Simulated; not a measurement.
Input (PBE0/STO-3G):

Input:
```yaml
crystal:
  periodic: [false, false, false]
  atoms:
    - {symbol: Zr, position_ang: [-0.04827567, -0.00636886, 0.02062075]}
    - {symbol: H, position_ang: [1.30674058, -0.37105990, 1.13653967]}
    - {symbol: H, position_ang: [0.31890802, 1.65277099, -0.55102136]}
    - {symbol: H, position_ang: [0.30537809, -1.02695673, -1.41034851]}
basis:
  gaussian:
    orbitals: STO-3G
hamiltonian:
  xc: {name: PBE0}
total_charge: 1
```

End of the output:

```
integrals: 0.01 GiB planned
362 factors; integrals over basis functions are off by at most 8.8e-5 eV
mean field: 0.09 GiB planned
mean field evaluation 1: about -95402.5218 eV, gradient 1.9e1 eV
mean field evaluation 2: about -95403.1060 eV, gradient 1.5e1 eV
mean field evaluation 4: about -95404.0827 eV, gradient 9.4e-2 eV
mean field evaluation 8: about -95404.0419 eV, gradient 6.6e-4 eV
mean field -95404.04193027 eV, -3506.0338737550 hartree, gradient 3.7e-6 eV, S^2 0.000000; 0 other end points of the search recorded, 0 dependent functions left out
reference -95404.04194419 eV, -3506.0338742666 hartree; 21, 21 occupied and 9, 9 virtual orbitals, 362 factors
Total energy: -95404.04194419 eV, -3506.0338742666 hartree
```
